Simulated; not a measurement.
Pt4+, 74 electrons, occupied as [Kr] 4d10 4f14 5p6 5d6 6p2 (not the ground configuration). Method: scalar-relativistic Kohn-Sham, BLYP, spin-polarised, spherical densities, finite nucleus; open shells are filled with parallel spins first (spin-orbit coupling, left out, can overturn this in heavy ions); Fermi nuclear charge, rms radius 5.427 fm; computed with a radial shooting solver on a logarithmic mesh with Libxc functionals.

Normalised radial functions P(r) = r R(r), r in bohr:

```
   r/bohr * 5p up, o 5d up (the largest magnitude, 1.16, reaches the edge; | marks zero, & curves that meet)
0.0008651                             &
 0.001007                             &
 0.001172                             &
 0.001354                             &
 0.001576                             &
 0.001835                             &
 0.002119                             &
 0.002467                             &
 0.002872                             &
 0.003317                             &
 0.003862                             o*
  0.00446                             o*
 0.005192                             o*
 0.006044                             o*
 0.006981                             o*
 0.008126                             o *
 0.009461                             o *
  0.01093                             o *
  0.01272                             o  *
  0.01481                             o   *
   0.0171                             o   *
  0.01991                             |o   *
  0.02318                             |o    *
  0.02677                             |o    *
  0.03116                             | o    *
  0.03628                             | o    *
  0.04189                             |  o   *
  0.04877                             |   o *
  0.05678                             |   *o
  0.06557                             | *   o
  0.07633                            *|      o
  0.08816                         *   |      o
   0.1026                      *      |       o
   0.1195                    *        |       o
    0.138                   *         |      o
   0.1606                    *        |   o
    0.187                        *    |o
    0.216                          o  *
   0.2514                      o      |      *
   0.2927                   o         |           *
    0.338                 o           |              *
   0.3935                  o          |            *
   0.4581                     o       |       *
   0.5291                          o *|
   0.6159                  *          |   o
    0.717          *                  |          o
   0.8281    *                        |                o
    0.964  *                          |                    o
    1.122    *                        |                      o
    1.296        *                    |                     o
    1.509              *              |                   o
    1.743                   *         |               o
    2.029                        *    |          o
    2.362                           * |      o
    2.727                            *|   o
    3.175                             * o
    3.696                             *o
    4.269                             &
     4.97                             &
    5.786                             &
    6.682                             &
    7.779                             &
```

5p up: eigenvalue -122.43 eV, 3 radial nodes at r = 0.0739, 0.214, 0.524 bohr, <r> = 1.06 bohr, 90 % of the charge inside 1.52 bohr. 5d up: eigenvalue -65.779 eV, 2 radial nodes at r = 0.196, 0.568 bohr, <r> = 1.33 bohr, 90 % of the charge inside 1.97 bohr.

Time and hardware: the run behind this took 0.3 s of wall time on one thread (processor not recorded).
